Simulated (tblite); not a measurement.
Compound: C2H14OSi4.
Atom-mapped SMILES: `[SiH3:1][CH2:2][C@H:3]([O:4][SiH3:5])[SiH2:6][SiH3:7]` (hydrogens: H8, H9, H10 on Si1; H11, H12 on C2; H13 on C3; H14, H15, H16 on Si5; H17, H18 on Si6; H19, H20, H21 on Si7)

Structure optimised with GFN2-xTB, isolated species.

Give the optimised bond lengths and angles.

```tsv
bond	length (Å)
Si1–C2	1.904
C2–C3	1.524
C3–O4	1.420
O4–Si5	1.613
C3–Si6	1.918
Si6–Si7	2.308
Si1–H8, Si1–H9, Si1–H10	1.465
C2–H11	1.092
C2–H12	1.092
C3–H13	1.097
Si5–H14, Si5–H16	1.468
Si5–H15	1.454
Si6–H17	1.473
Si6–H18	1.470
Si7–H19, Si7–H20, Si7–H21	1.467
```

Bonds in one row agree within 0.01 Å and their mean is given. A selection of angles:
```tsv
angle	degrees
C2–Si1–H8	111.4
C2–Si1–H9	107.6
C2–Si1–H10	108.7
H8–Si1–H9	109.5
Si1–C2–C3	112.9
Si1–C2–H11	109.4
Si1–C2–H12	110.4
C3–C2–H11	108.7
C3–C2–H12	108.2
H11–C2–H12	107.1
C2–C3–O4	109.1
C2–C3–Si6	112.8
C2–C3–H13	108.6
O4–C3–Si6	105.5
O4–C3–H13	109.2
Si6–C3–H13	111.5
C3–O4–Si5	129.2
O4–Si5–H14	111.6
O4–Si5–H15	99.4
H14–Si5–H15	113.8
H14–Si5–H16	107.7
C3–Si6–Si7	107.1
C3–Si6–H17	106.1
C3–Si6–H18	106.4
Si7–Si6–H17	116.7
Si7–Si6–H18	114.5
H17–Si6–H18	105.3
Si6–Si7–H19	112.5
Si6–Si7–H20	111.0
H19–Si7–H20	105.6
H19–Si7–H21	106.6
```

Dihedral angles: Si1–C2–C3–O4 -59° (synclinal); C2–C3–O4–Si5 130° (anticlinal); C2–C3–Si6–Si7 69° (synclinal).

Si7 (SiH3 silicon) is distorted tetrahedral (angles from 105.6° to 113.7°). Si6 (SiH2 silicon) is distorted tetrahedral (angles from 105.3° to 116.7°). Si1 (SiH3 silicon) is tetrahedral (angles from 107.6° to 111.4°). Si5 (oxygen-bound silicon) is distorted tetrahedral (angles from 99.4° to 113.8°). Of the pairs four or more bonds apart, Si1···Si5 is among the closest relative to their van der Waals radii: 4.03 Å, 96 % of the sum of Bondi's values.

Point group: C1 (no symmetry element, even within 0.4 Å). GFN2-xTB frequencies show an imaginary mode (33i cm⁻¹), so the point is no minimum at that level.

These are computed values.

Wall time of the runs with 21 atoms in the input: GFN2-xTB harmonic vibrations run, 1.2 s; GFN2-xTB geometry optimisation, 1.4 s. They ran on one thread of Arm Neoverse V1. The times give a sense of scale, and aren't a controlled comparison. The hosts were shared with other jobs.
